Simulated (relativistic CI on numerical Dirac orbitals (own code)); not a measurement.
**Calculated levels, Po36+**

Method of calculation: Dirac-Coulomb-Breit CI, orbitals from a KLI potential per configuration, model QED, unscaled Slater integrals (own radial code, finite nucleus).

CI space (outside the closed core [Ar] 3d10): 4s2.4p6.4d10.4f2, 4s2.4p6.4d9.4f3, 4s2.4p6.4d10.4f.5s, 4s2.4p5.4d10.4f3, 4s2.4p6.4d10.4f.5p, 4s2.4p6.4d10.5s2, 4s2.4p6.4d10.5s.5p, 4s.4p6.4d10.4f3, 4s2.4p6.4d10.4f.5d, 4s2.4p6.4d9.4f2.5s, 4s2.4p6.4d10.5p2, 4s2.4p6.4d10.5s.5d, 4s2.4p6.4d9.4f.5s2, 4s2.4p6.4d10.4f.5f, 4s2.4p6.4d9.4f2.5p, 4s2.4p6.4d10.5p.5d. Levels of other configurations are missing.

The lowest level is 4s2.4p6.4d10.4f2 3H_4, with 83 % of that term; Hund's rules for 4s2.4p6.4d10.4f2 give 3H with J = 4, in agreement.

```
No.     Configuration  Term   J  E (cm⁻¹)    %  Next component (%)  Landé g        jj configuration (%)
  1  4s2.4p6.4d10.4f2    3H   4         0   83               15 1G    0.831                4f5/2^2 (99)
  2  4s2.4p6.4d10.4f2    3F   2     28626   78               20 1D    0.743                4f5/2^2 (93)
  3  4s2.4p6.4d10.4f2    3H   5     63572  100                        1.029           4f5/2 4f7/2 (100)
  4  4s2.4p6.4d10.4f2    1G   4     80128   46               41 3F    1.070            4f5/2 4f7/2 (99)
  5  4s2.4p6.4d10.4f2    3F   3     81545  100                        1.079           4f5/2 4f7/2 (100)
  6  4s2.4p6.4d10.4f2    3H   6    107457   75               25 1I    1.120            4f5/2 4f7/2 (63)
  7  4s2.4p6.4d10.4f2    3P   0    108387   85               15 1S                         4f5/2^2 (90)
  8  4s2.4p6.4d10.4f2    3P   2    124752   43               40 1D    1.152            4f5/2 4f7/2 (89)
  9  4s2.4p6.4d10.4f2    3P   1    146513  100                        1.497           4f5/2 4f7/2 (100)
 10  4s2.4p6.4d10.4f2    3F   4    150739   58               39 1G    1.135               4f7/2^2 (100)
 11  4s2.4p6.4d10.4f2    1I   6    162701   74               25 3H    1.038                4f7/2^2 (63)
 12  4s2.4p6.4d10.4f2    3P   2    199957   55               40 1D    1.257                4f7/2^2 (95)
 13  4s2.4p6.4d10.4f2    1S   0    296157   85               15 3P                         4f7/2^2 (90)
 14   4s2.4p6.4d9.4f3   5H°   3   1986729   45              30 5G°    0.716        4d5/2^5 4f5/2^3 (80)
 15   4s2.4p6.4d9.4f3   5H°   4   1987288   37              17 3G°    0.929        4d5/2^5 4f5/2^3 (87)
 16   4s2.4p6.4d9.4f3   5G°   2   1993999   84              14 3F°    0.386        4d5/2^5 4f5/2^3 (78)
 17   4s2.4p6.4d9.4f3   5I°   5   2007006   28              19 5H°    0.960        4d5/2^5 4f5/2^3 (81)
 18   4s2.4p6.4d9.4f3   3D°   2   2022086   24              23 5F°    1.176        4d5/2^5 4f5/2^3 (84)
 19   4s2.4p6.4d9.4f3   5K°   6   2026820   28              19 3I°    0.947        4d5/2^5 4f5/2^3 (85)
 20   4s2.4p6.4d9.4f3   3L°   7   2027729   36              28 5L°    0.939        4d5/2^5 4f5/2^3 (88)
 21   4s2.4p6.4d9.4f3   5D°   1   2030746   38              18 3P°    1.138        4d5/2^5 4f5/2^3 (81)
 22   4s2.4p6.4d9.4f3   5H°   5   2043111   34              24 5G°    1.079  4d5/2^5 4f5/2^2 4f7/2 (79)
 23   4s2.4p6.4d9.4f3   3F°   4   2046238   25              15 5H°    1.142        4d5/2^5 4f5/2^3 (53)
 24   4s2.4p6.4d9.4f3   5F°   3   2051741   34              20 5D°    1.175  4d5/2^5 4f5/2^2 4f7/2 (69)
 25   4s2.4p6.4d9.4f3   5D°   0   2054815   79              20 3P°                 4d5/2^5 4f5/2^3 (52)
 26   4s2.4p6.4d9.4f3   5G°   4   2056302   40              23 3H°    1.024  4d5/2^5 4f5/2^2 4f7/2 (65)
 27   4s2.4p6.4d9.4f3   5H°   6   2057615   45              26 5I°    1.124  4d5/2^5 4f5/2^2 4f7/2 (70)
 28   4s2.4p6.4d9.4f3   5G°   3   2058730   45              21 3G°    0.950  4d5/2^5 4f5/2^2 4f7/2 (85)
 29   4s2.4p6.4d9.4f3   3H°   4   2062696   27              17 3G°    1.066  4d5/2^5 4f5/2^2 4f7/2 (78)
 30   4s2.4p6.4d9.4f3   5L°   8   2066852   54              23 3L°    1.054  4d5/2^5 4f5/2^2 4f7/2 (94)
 31   4s2.4p6.4d9.4f3   5D°   3   2068341   24              21 3D°    1.175        4d5/2^5 4f5/2^3 (54)
 32   4s2.4p6.4d9.4f3   5K°   7   2073578   38              28 5I°    1.083  4d5/2^5 4f5/2^2 4f7/2 (84)
 33   4s2.4p6.4d9.4f3   5D°   2   2078111   35              18 5S°    1.507  4d5/2^5 4f5/2^2 4f7/2 (79)
 34   4s2.4p6.4d9.4f3   3I°   5   2080640   28              23 3G°    1.040  4d5/2^5 4f5/2^2 4f7/2 (94)
 35   4s2.4p6.4d9.4f3   3F°   3   2082638   31              20 3D°    1.025  4d5/2^5 4f5/2^2 4f7/2 (76)
 36   4s2.4p6.4d9.4f3   5G°   5   2084960   35              18 3H°    1.163  4d5/2^5 4f5/2^2 4f7/2 (82)
 37   4s2.4p6.4d9.4f3   5G°   6   2085506   44              32 3H°    1.200  4d5/2^5 4f5/2^2 4f7/2 (64)
 38   4s2.4p6.4d9.4f3   5F°   4   2088749   24              19 3H°    1.101  4d5/2^5 4f5/2^2 4f7/2 (85)
 39   4s2.4p6.4d9.4f3   5L°   9   2089108   52              17 3M°    1.099  4d5/2^5 4f5/2^2 4f7/2 (70)
 40   4s2.4p6.4d9.4f3   5S°   2   2090513   27              24 3F°    1.298  4d5/2^5 4f5/2^2 4f7/2 (90)
 41   4s2.4p6.4d9.4f3   5H°   5   2093057   30              28 3H°    1.096  4d5/2^5 4f5/2^2 4f7/2 (77)
 42   4s2.4p6.4d9.4f3   5H°   7   2094160   41              24 3I°    1.164  4d5/2^5 4f5/2^2 4f7/2 (64)
 43   4s2.4p6.4d9.4f3   5D°   4   2097404   37              15 3H°    1.215  4d5/2^5 4f5/2^2 4f7/2 (81)
 44   4s2.4p6.4d9.4f3   5G°   3   2100226   30              17 3F°    0.993        4d5/2^5 4f5/2^3 (53)
 45   4s2.4p6.4d9.4f3   3D°   1   2101527   34              24 5D°    0.917  4d5/2^5 4f5/2^2 4f7/2 (79)
 46   4s2.4p6.4d9.4f3   3M°  10   2101970   42              37 5L°    1.112  4d5/2^5 4f5/2^2 4f7/2 (73)
 47   4s2.4p6.4d9.4f3   3K°   6   2103504   34              16 3I°    0.984  4d5/2^5 4f5/2^2 4f7/2 (88)
 48   4s2.4p6.4d9.4f3   5D°   1   2108128   39              22 5P°    1.620        4d5/2^5 4f5/2^3 (59)
 49   4s2.4p6.4d9.4f3   3H°   5   2108937   24              21 3I°    1.000        4d5/2^5 4f5/2^3 (45)
 50   4s2.4p6.4d9.4f3   3I°   7   2109565   33              24 3L°    1.066  4d5/2^5 4f5/2^2 4f7/2 (91)
 51   4s2.4p6.4d9.4f3   5K°   8   2109822   30              25 5I°    1.125  4d5/2^5 4f5/2^2 4f7/2 (65)
 52   4s2.4p6.4d9.4f3   3F°   2   2111979   40              24 5G°    0.779  4d5/2^5 4f5/2^2 4f7/2 (59)
 53   4s2.4p6.4d9.4f3   3H°   6   2112360   26              22 5G°    1.129  4d5/2^5 4f5/2^2 4f7/2 (83)
 54   4s2.4p6.4d9.4f3   5D°   4   2114131   22              21 3H°    1.056  4d5/2^5 4f5/2^2 4f7/2 (78)
 55   4s2.4p6.4d9.4f3   3F°   2   2114608   21              21 3D°    0.989  4d5/2^5 4f5/2^2 4f7/2 (55)
 56   4s2.4p6.4d9.4f3   5H°   6   2122609   34              25 3I°    1.100  4d5/2^5 4f5/2^2 4f7/2 (68)
 57   4s2.4p6.4d9.4f3   5D°   3   2122790   25              24 3G°    1.120  4d5/2^5 4f5/2^2 4f7/2 (75)
 58   4s2.4p6.4d9.4f3   3D°   2   2127100   26              23 5D°    1.161  4d5/2^5 4f5/2^2 4f7/2 (80)
 59   4s2.4p6.4d9.4f3   3P°   0   2127474   47              32 5D°           4d5/2^5 4f5/2^2 4f7/2 (57)
 60   4s2.4p6.4d9.4f3   3G°   4   2127607   24              22 5D°    1.184  4d5/2^5 4f5/2 4f7/2^2 (66)
 61   4s2.4p6.4d9.4f3   5G°   4   2131116   23              22 3H°    1.041  4d5/2^5 4f5/2 4f7/2^2 (42)
 62   4s2.4p6.4d9.4f3   3K°   8   2132482   34              22 3L°    1.098  4d5/2^5 4f5/2^2 4f7/2 (66)
 63   4s2.4p6.4d9.4f3   3G°   4   2137489   30              19 3H°    1.027  4d5/2^5 4f5/2 4f7/2^2 (64)
 64   4s2.4p6.4d9.4f3   3I°   5   2137564   23              20 1H°    1.051  4d5/2^5 4f5/2 4f7/2^2 (40)
 65   4s2.4p6.4d9.4f3   3F°   2   2137669   33              21 5D°    0.986  4d5/2^5 4f5/2^2 4f7/2 (79)
 66   4s2.4p6.4d9.4f3   3I°   6   2138875   41              16 3H°    1.062  4d5/2^5 4f5/2^2 4f7/2 (49)
 67   4s2.4p6.4d9.4f3   3M°   9   2140138   33              28 5L°    1.061  4d5/2^5 4f5/2 4f7/2^2 (70)
 68   4s2.4p6.4d9.4f3   3S°   1   2143781   27              26 3P°    1.618  4d5/2^5 4f5/2^2 4f7/2 (64)
 69   4s2.4p6.4d9.4f3   3I°   7   2145419   43              24 3K°    1.121  4d5/2^5 4f5/2 4f7/2^2 (51)
 70   4s2.4p6.4d9.4f3   3D°   1   2145981   55              21 5D°    0.967  4d5/2^5 4f5/2^2 4f7/2 (91)
```

Energies count from the lowest computed level; ° marks odd parity. Filled j subshells are mostly left out of the jj labels.

The mean weight of the leading LS term, summed over parents, in these 70 levels is 43 %, and that of the leading jj configuration (from the same eigenvectors) 75 %, so the LS labels are nominal.

At this charge energies of transitions that change n are usually good to better than 1 %, and those within a shell (Δn = 0) to a few per cent. Terms inside the open d or f shell come out too wide with unscaled integrals, by 10 to 20 % near the neutral atom and by less at high charge.

LS names give the leading component of a level, which can be under half, so a name can repeat, a term be missing and a line seem to break the LS rules.

The run behind this took 2.6 s of wall time on one thread (processor not recorded).
